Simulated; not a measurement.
The fermium ion Fm+ inside a hard spherical wall (all orbitals vanish at R), configuration held at [Rn] 5f12 7s1 and not refilled when levels cross. Calculated with a radial shooting solver on a logarithmic mesh with Libxc functionals: scalar-relativistic Kohn-Sham, PBE, spin-polarised, spherical densities, point nucleus; open shells are filled with parallel spins first (spin-orbit coupling, left out, can overturn this in heavy ions). Eigenvalues in eV for spin up, with the zero of energy where the potential of the charges vanishes at infinity; a dash marks a level that is unbound or too diffuse for the functional's potential to be trusted. A positive occupied level is held by the wall or, in an anion where self-interaction has pushed it up, behind a barrier. The pressure on the wall is -dE/dV.

R (bohr)  E (hartree)  kinetic (hartree)    e(6s)    e(6p)    e(5f)   e(7s)  e(6d, empty)  e(7p, empty)  pressure (GPa)
free      -34733.4336          42689.809  -67.412  -32.125  -12.323  -9.937        -6.564        -5.404               0
20        -34733.4336          42689.809  -67.412  -32.125  -12.323  -9.937        -6.564        -5.404        < 0.0001
12        -34733.4336          42689.809  -67.411  -32.125  -12.322  -9.937        -6.563        -5.389        0.000188
8         -34733.4314          42689.833  -67.317  -32.033  -12.229  -9.827        -6.438        -4.840           0.103
7         -34733.4259          42689.880  -67.163  -31.887  -12.077  -9.600        -6.230        -4.104           0.459
5         -34733.3426          42690.370  -66.026  -30.843  -10.930  -7.012        -4.442         1.707            10.8
3         -34731.5275          42699.455  -56.232  -20.959    0.051  25.054        12.767        51.166             944
2         -34716.2768          42763.431  -15.665   30.740   43.309  170.53        88.813        232.00           25500
1.5       -34663.5942          42959.270   91.242   170.63   128.94  490.82        268.83        598.63          227000

Timing: 9 timed runs behind this took 0.43 to 0.55 s of wall time each (median 0.52 s), on one thread (processor not recorded).
